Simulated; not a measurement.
Q: Charge is removed step by step from the 3d5/2 level of Ge+, starting from [Ar] 3d(3/2: 4, 5/2: 6) 4s2 4p1. Calculated with a radial shooting solver on a logarithmic mesh with Libxc functionals: Dirac Kohn-Sham, BLYP, spin-unpolarised, spherical densities, finite nucleus; open shells fill j = l - 1/2 first; Fermi nuclear charge, rms radius 4.0742 fm. At the starting occupation the eigenvalue is -37.872 eV. Estimate the energy to remove one whole electron from this level, the eigenvalue at the end, and how far E(n) bends from a straight line.

A: Delta-SCF 48.454 eV; final eigenvalue -59.539 eV; the deviation from the straight line is -2.710 eV at 0.5 electron removed, the largest on the grid computed. Slater's transition state (half an electron removed) gives 48.328 eV. Integrating minus the eigenvalue over the occupation (Janak's theorem) gives 48.454 eV. The mean slope of the eigenvalue, de/dn, is 21.7 eV per electron.

Cost: 5 timed runs behind this needed 0.1 s of wall time each, on one thread (processor not recorded).
